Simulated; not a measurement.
Problem. The dubnium ion Db3+ is in [Rn] 5f14 6d(3/2: 1, 5/2: 0) 7s1. Calculated with a radial shooting solver on a logarithmic mesh with Libxc functionals: Dirac Kohn-Sham, BLYP, spin-unpolarised, spherical densities, finite nucleus; Fermi nuclear charge, rms radius of each element as measured or else 0.836 A^(1/3) + 0.57 fm. Sub-shells are occupied by j as written (lower j first in brackets). One electron is removed from 6d3/2, 5f7/2, 7s1/2, 5f5/2 in turn, with full relaxation. Which removal costs least, and what does each cost?

Solution. 7s1/2 33.579 eV; 6d3/2 35.031 eV; 5f7/2 59.388 eV; 5f5/2 62.874 eV. The 7s1/2 electron leaves first.

Run times: 5 timed runs behind this took 0.26 to 0.28 s of wall time each (median 0.28 s), on one thread (processor not recorded).
